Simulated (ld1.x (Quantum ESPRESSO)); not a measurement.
# Configuration tests for berkelium (TM)

berkelium, norm-conserving Troullier–Martins (Kleinman–Bylander form), made with ld1.x (Quantum ESPRESSO) 7.5 (PBEsol, scalar-relativistic). Core [Xe] 4f14 5d10, reference 5f9 6s2 6p6 6d0 7s2 7p0. Waves: 6p (bound): rc 2.90 bohr; 6d (bound, empty): rc 4.20 bohr; 5f (bound): rc 1.45 bohr; 6s (bound): rc 1.35 bohr. Local part: the s channel. Core correction: Bessel-smoothed model core, default radius (core density twice the valence density).

Occupied shells without a wave of their own: 7s. They enter only through the test configuration that unscreens the potential, and ld1.x also counts them in the model core charge.

Energies are relative to the spin-unpolarised reference configuration 5f9 6s2 6p6 6d0 7s2 7p0; without spin polarisation the order of configurations can differ from experiment.

ld1.x takes every shell without a wave as core, so the model core holds the 7s electrons as well and exchange and correlation see them twice. This cancels in the reference configuration, but the file is broken for other ones, and its errors say nothing about a proper core correction.

```json
{"valence configuration": "5f9 6s2 6p6 6d0 7s1 7p0", "charge": "+1", "ΔE all-electron (eV)": "6.548", "error AE − PS (meV)": "-221"}
{"valence configuration": "5f9 6s2 6p6 6d0 7s0 7p0", "charge": "+2", "ΔE all-electron (eV)": "18.643", "error AE − PS (meV)": "-848"}
{"valence configuration": "5f8 6s2 6p6 6d0 7s0 7p0", "charge": "+3", "ΔE all-electron (eV)": "43.270", "error AE − PS (meV)": "-1048"}
{"valence configuration": "5f9 6s2 6p6 6d1 7s1 7p0", "charge": "0", "ΔE all-electron (eV)": "3.055", "error AE − PS (meV)": "-64"}
{"valence configuration": "5f7 6s2 6p6 6d0 7s0 7p0", "charge": "+4", "ΔE all-electron (eV)": "82.915", "error AE − PS (meV)": "-1112"}
{"valence configuration": "5f9 6s2 6p6 6d0 7s0 7p1", "charge": "+1", "ΔE all-electron (eV)": "10.765", "error AE − PS (meV)": "-247"}
{"valence configuration": "5f8 6s2 6p6 6d1 7s1 7p0", "charge": "+1", "ΔE all-electron (eV)": "11.493", "error AE − PS (meV)": "-186"}
```

Levels in the configuration 5f8 6s2 6p6 6d1 7s1 7p0:

| level | all-electron (eV) | pseudo (eV) |
| --- | --- | --- |
| 5f | -14.091 | -14.330 |
| 6s | -64.671 | -64.840 |
| 6p | -33.089 | -33.366 |
| 6d | -7.818 | -7.930 |
| 7s | -10.061 | -10.397 |

Time and hardware: the calculation behind this needed 2.8 s of wall time on one thread (processor not recorded).
